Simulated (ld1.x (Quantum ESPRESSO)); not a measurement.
BP86 PAW dataset for potassium, scalar-relativistic all-electron reference.

```
Element                 : potassium (K)
Generator               : ld1.x (Quantum ESPRESSO) 7.5
Type                    : PAW
Functional              : BP86
Relativity              : scalar-relativistic
Frozen core             : [Ne]
Valence charge          : 9
Reference configuration : 3s2 3p6 4s1 4p0
Partial waves           : 3s (bound): rcut 1.95, rcutus 2.20 bohr; 4s (bound): rcut 1.95, rcutus 2.20 bohr; 3p (bound): rcut 2.00, rcutus 2.60 bohr; 4p (bound, empty): rcut 2.00, rcutus 2.60 bohr; 3d channel at 0.15 Ry: rcut 1.80, rcutus 2.35 bohr
Local potential         : all-electron potential smoothed inside 2.45 bohr (lloc = -1)
Core correction         : a·sin(br)/r model core inside 1.20 bohr
Augmentation charge     : PSQ, inside the norm-conserving radii
```

All-electron outer shells of the reference configuration (BP86, scalar-relativistic, ld1.x):

| shell | level (eV) | outermost node (bohr) | outermost maximum (bohr) |
| --- | --- | --- | --- |
| 2s | -353.68 | 0.11 | 0.32 |
| 2p | -280.37 | – | 0.26 |
| 3s | -35.43 | 0.48 | 1.07 |
| 3p | -18.90 | 0.45 | 1.15 |
| 4s | -2.44 | 1.58 | 4.13 |
| 4p | -0.89 | 1.88 | 5.71 |

(1) Estimate the cutoffs (Ry, on a coarse ladder) from which the occupation-weighted sum of valence levels, in a spherical-Bessel basis at the reference potential, stays within 10 and 1 mRy of its value at 400 Ry.

(2) What does a ghost test show?

(3) Is the overlap operator S = 1 + Σ q|β⟩⟨β| positive definite (Bessel basis up to 400 Ry)?

(4) Which valence shell sets the plane-wave cutoff?

Results:

(1) 12 Ry and 21 Ry.

(2) No extra level below or beside the all-electron valence levels (s, p, d, f tested).

(3) Yes: its lowest eigenvalue is 0.11 (p channel).

(4) 4s: its level needs 18 Ry to come within 1 mRy, against 12 Ry for 3s.

Its largest configuration-test error is +0.2 meV (3s2 3p6 4s0 4p1). Test run stopped at test 4 of 5 (negative rho).

Time and hardware: the run behind this took 1.2 s of wall time on one thread (processor not recorded).
